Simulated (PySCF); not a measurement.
From one molecule to another.

First species: C₇H₁₃FSi.
Structure used (GFN2-xTB), in Å, numbered top down from 1:
```xyz
22
C7H13FSi angstrom
C     -3.8300    1.4756   -0.3945
C     -2.8843    0.7697    0.1363
C     -1.9248    0.0624    0.6458
C     -0.7292   -0.4270   -0.1339
C     -0.6616   -1.9474   -0.0194
F      0.1733   -2.4700   -0.9792
C      0.5422    0.2425    0.3890
Si     2.1550   -0.3131   -0.4738
C      3.4830    0.9698   -0.0273
H     -4.7126    1.0191   -0.8134
H     -3.7842    2.5524   -0.4297
H     -1.9314   -0.1919    1.6984
H     -0.8624   -0.1783   -1.1912
H     -1.6454   -2.4007   -0.1847
H     -0.2614   -2.2611    0.9503
H      0.6178    0.0573    1.4634
H      0.4222    1.3217    0.2719
H      1.9561   -0.3407   -1.9253
H      2.5779   -1.6246    0.0276
H      3.2365    1.9535   -0.4153
H      4.4434    0.6865   -0.4446
H      3.6095    1.0637    1.0472
```

Second species: C3H7F.
SMILES: `C(CF)C`

Levels: PBE0/pcSseg-1 for dipole moment, HOMO energy, LUMO energy and HOMO–LUMO gap; GFN2-xTB for rotational constant A and rotational constant C. Geometries: GFN2-xTB. All species are isolated and taken at one optimised geometry, non-relativistic unless stated. Electronic properties by PySCF.

The conformers computed, where there is a choice (atom-mapped SMILES and torsion angles):
- `[CH2:1]=[C:2]=[CH:3][C@H:4]([CH2:5][F:6])[CH2:7][SiH2:8][CH3:9]`: C2–C3–C4–C5 -123°, C3–C4–C5–F6 164°, C3–C4–C7–Si8 178°, C4–C7–Si8–C9 164°
- `[CH3:1][CH2:2][CH2:3][F:4]`: C1–C2–C3–F4 180°

Q: Which of the two has the higher LUMO energy, and by how much?

A: The second: 1.45 eV against 0.22 eV, a difference of 1.23 eV.

Q: Which has the higher HOMO energy?

A: The first: -7.44 eV against -9.18 eV, a difference of 1.74 eV.

Q: Which has the higher HOMO–LUMO gap?

A: The second: 10.63 eV against 7.66 eV, a difference of 2.97 eV.

Q: Which of the two has the higher dipole moment, and by how much?

A: The second: 1.93 D against 1.84 D, a difference of 0.09 D.

Q: Which has the higher rotational constant C?

A: The second: 3.539 GHz against 0.534 GHz, a difference of 3.005 GHz.

Q: Which has the higher rotational constant A?

A: The second: 27.249 GHz against 1.929 GHz, a difference of 25.320 GHz.

On the first: The dipole equals about 6.1 × 10⁻³⁰ C·m (1 D = 3.33564 × 10⁻³⁰ C·m).

On the second: In atomic units the dipole is 0.76 e·bohr (1 au = 2.5417 D). A dipole of 1.93 D is allowed in Cs, and pure rotational transitions are dipole-allowed.

Timing: of two timed runs behind this (PBE0/pcSseg-1 NMR shielding; inputs of 11 to 22 atoms), the shorter took 5.9 s of wall time and the longer 45 s, on one thread of Arm Neoverse V2 (where recorded). Some hosts were shared with other jobs, which can slow a run.
